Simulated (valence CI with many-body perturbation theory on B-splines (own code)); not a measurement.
## Energy levels of Mc LXV

Calculated by configuration interaction combined with many-body perturbation theory (CI+MBPT): five valence electrons over a frozen Dirac-Fock core [Kr] 4d10, a basis of 7 s, 7 p, 7 d, 7 f, 4 g, 2 h functions for each j, with the one-electron correlation potential Σ1 (screened to all orders), the two-electron term Σ2, the three-electron term Σ3, Breit, model QED; selected single and double excitations, second order for the rest, scaled by the run's own slope (own B-spline code, finite nucleus).

No measured spectrum was set against this ion. As an estimate, large intervals hold to a few tenths of a per cent, small ones and those within an open d or f shell to about a per cent. Among the levels kept, up to 970 cm⁻¹ of a level comes from second order outside the variational space, and about a tenth of that is noise between levels of different J, which matters for small intervals. Only levels of the ground parity were solved; by the run's estimate the other parity begins above the list, which can be wrong where configurations are misplaced. The start configuration was taken from a lighter ion of the sequence.

Levels 91 to 135 of 191, with energies above the lowest level, (4f5/2^5) J=5/2. "Leading %" is the weight of the configuration and term that name the level; weights of strongly mixed levels are sums over their largest components and can fall short. In the jj column 3d3/2^4 stands for four electrons in 3d with j = 3/2.

| No. | Configuration | Term | J | E (cm⁻¹) | Leading % | g | Second component | Leading jj |
| --- | --- | --- | --- | --- | --- | --- | --- | --- |
| 91 | 4f5 | 2D° | 5/2 | 1243100 | 21 | 1.022 | 20 % 4f5 4G° | 4f5/2^2 4f7/2^3 (89 %) |
| 92 | 4f5 | 2O° | 23/2 | 1254100 | 100 | 1.032 |  | 4f5/2^2 4f7/2^3 (100 %) |
| 93 | 4f5 | 4H° | 7/2 | 1254800 | 29 | 0.959 | 24 % 4f5 4F° | 4f5/2^2 4f7/2^3 (96 %) |
| 94 | 4f5 | 2H° | 11/2 | 1259500 | 38 | 1.027 | 26 % 4f5 4I° | 4f5/2^2 4f7/2^3 (98 %) |
| 95 | 4f5 | 6P° | 3/2 | 1261100 | 32 | 1.472 | 24 % 4f5 2D° | 4f5/2^2 4f7/2^3 (98 %) |
| 96 | 4f5 | 4F° | 5/2 | 1263200 | 23 | 1.062 | 22 % 4f5 4G° | 4f5/2^2 4f7/2^3 (98 %) |
| 97 | 4f5 | 2L° | 15/2 | 1263500 | 40 | 1.045 | 38 % 4f5 4I° | 4f5/2^2 4f7/2^3 (99 %) |
| 98 | 4f5 | 4F° | 9/2 | 1271200 | 32 | 1.070 | 27 % 4f5 2H° | 4f5/2^2 4f7/2^3 (97 %) |
| 99 | 4f5 | 4I° | 13/2 | 1279000 | 51 | 1.070 | 23 % 4f5 2I° | 4f5/2^2 4f7/2^3 (98 %) |
| 100 | 4f5 | 2F° | 7/2 | 1284100 | 37 | 1.050 | 21 % 4f5 4G° | 4f5/2^2 4f7/2^3 (98 %) |
| 101 | 4f5 | 4F° | 5/2 | 1290300 | 20 | 1.131 | 19 % 4f5 4G° | 4f5/2^2 4f7/2^3 (95 %) |
| 102 | 4f5 | 2L° | 17/2 | 1293500 | 83 | 1.046 | 7 % 4f5 4L° | 4f5/2^2 4f7/2^3 (98 %) |
| 103 | 4f5 | 4I° | 9/2 | 1294500 | 32 | 0.975 | 15 % 4f5 4G° | 4f5/2^2 4f7/2^3 (95 %) |
| 104 | 4f5 | 2G° | 7/2 | 1295600 | 44 | 0.994 | 21 % 4f5 4F° | 4f5/2^2 4f7/2^3 (97 %) |
| 105 | 4f5 | 2H° | 11/2 | 1297600 | 30 | 1.027 | 21 % 4f5 2I° | 4f5/2^2 4f7/2^3 (96 %) |
| 106 | 4f5 | 4F° | 3/2 | 1298700 | 32 | 0.996 | 29 % 4f5 2P° | 4f5/2^2 4f7/2^3 (98 %) |
| 107 | 4f5 | 4H° | 13/2 | 1300100 | 45 | 1.092 | 24 % 4f5 4K° | 4f5/2^2 4f7/2^3 (98 %) |
| 108 | 4f5 | 2I° | 11/2 | 1302600 | 46 | 1.009 | 18 % 4f5 2H° | 4f5/2^2 4f7/2^3 (98 %) |
| 109 | 4f5 | 2K° | 15/2 | 1314900 | 50 | 1.061 | 31 % 4f5 4K° | 4f5/2^2 4f7/2^3 (98 %) |
| 110 | 4f5 | 4G° | 9/2 | 1321400 | 30 | 1.056 | 20 % 4f5 2H° | 4f5/2^2 4f7/2^3 (95 %) |
| 111 | 4f5 | 4G° | 7/2 | 1330200 | 32 | 1.190 | 29 % 4f5 4D° | 4f5/2^2 4f7/2^3 (97 %) |
| 112 | 4f5 | 2F° | 5/2 | 1338100 | 53 | 1.018 | 27 % 4f5 2D° | 4f5/2^2 4f7/2^3 (95 %) |
| 113 | 4f5 | 2I° | 13/2 | 1340600 | 28 | 1.031 | 24 % 4f5 2K° | 4f5/2^2 4f7/2^3 (98 %) |
| 114 | 4f5 | 2I° | 11/2 | 1345900 | 40 | 1.053 | 24 % 4f5 4H° | 4f5/2^2 4f7/2^3 (96 %) |
| 115 | 4f5 | 2M° | 17/2 | 1346000 | 50 | 1.045 | 45 % 4f5 4K° | 4f5/2^2 4f7/2^3 (98 %) |
| 116 | 4f5 | 4H° | 7/2 | 1346500 | 26 | 1.130 | 18 % 4f5 6P° | 4f5/2^2 4f7/2^3 (96 %) |
| 117 | 4f5 | 2H° | 9/2 | 1348500 | 53 | 0.988 | 17 % 4f5 4G° | 4f5/2^2 4f7/2^3 (96 %) |
| 118 | 4f5 | 2K° | 13/2 | 1357100 | 38 | 1.042 | 36 % 4f5 2I° | 4f5/2^2 4f7/2^3 (98 %) |
| 119 | 4f5 | 2M° | 19/2 | 1364300 | 93 | 1.037 | 5 % 4f5 2N° | 4f5/2^2 4f7/2^3 (99 %) |
| 120 | 4f5 | 2P° | 1/2 | 1364700 | 57 | 1.116 | 28 % 4f5 4P° | 4f5/2^2 4f7/2^3 (99 %) |
| 121 | 4f5 | 2F° | 5/2 | 1368700 | 45 | 1.024 | 12 % 4f5 4G° | 4f5/2^2 4f7/2^3 (90 %) |
| 122 | 4f5 | 2K° | 15/2 | 1372700 | 72 | 1.060 | 22 % 4f5 4K° | 4f5/2^2 4f7/2^3 (97 %) |
| 123 | 4f5 | 4H° | 11/2 | 1386700 | 36 | 1.060 | 33 % 4f5 2H° | 4f5/2^2 4f7/2^3 (98 %) |
| 124 | 4f5 | 4F° | 3/2 | 1389000 | 50 | 0.875 | 30 % 4f5 4D° | 4f5/2^2 4f7/2^3 (99 %) |
| 125 | 4f5 | 4F° | 9/2 | 1389500 | 34 | 1.101 | 30 % 4f5 4H° | 4f5/2^2 4f7/2^3 (98 %) |
| 126 | 4f5 | 2H° | 9/2 | 1397200 | 35 | 1.047 | 25 % 4f5 2G° | 4f5/2^2 4f7/2^3 (93 %) |
| 127 | 4f5 | 2P° | 1/2 | 1406500 | 46 | 0.716 | 37 % 4f5 4D° | 4f5/2^2 4f7/2^3 (94 %) |
| 128 | 4f5 | 2D° | 3/2 | 1410400 | 56 | 1.016 | 18 % 4f5 4D° | 4f5/2^2 4f7/2^3 (92 %) |
| 129 | 4f5 | 2G° | 7/2 | 1416400 | 42 | 1.012 | 40 % 4f5 2F° | 4f5/2^2 4f7/2^3 (94 %) |
| 130 | 4f5 | 4I° | 11/2 | 1421500 | 51 | 1.005 | 24 % 4f5 2H° | 4f5/2^2 4f7/2^3 (98 %) |
| 131 | 4f5 | 4D° | 5/2 | 1426100 | 32 | 1.135 | 22 % 4f5 4F° | 4f5/2^2 4f7/2^3 (94 %) |
| 132 | 4f5 | 2I° | 13/2 | 1428200 | 46 | 1.013 | 43 % 4f5 2K° | 4f5/2^2 4f7/2^3 (98 %) |
| 133 | 4f5 | 4I° | 15/2 | 1429600 | 48 | 1.065 | 46 % 4f5 2L° | 4f5/2^2 4f7/2^3 (97 %) |
| 134 | 4f5 | 2G° | 7/2 | 1443100 | 41 | 0.979 | 20 % 4f5 4F° | 4f5/2^2 4f7/2^3 (98 %) |
| 135 | 4f5 | 2H° | 9/2 | 1448400 | 41 | 1.039 | 22 % 4f5 4F° | 4f5/2^2 4f7/2^3 (98 %) |

Where two levels of one J and parity lie close, their mixing, g and order are uncertain.

Cost: the run behind this took 4.2 min on one thread of Intel Xeon at 2.3 GHz. The host was shared with other jobs.
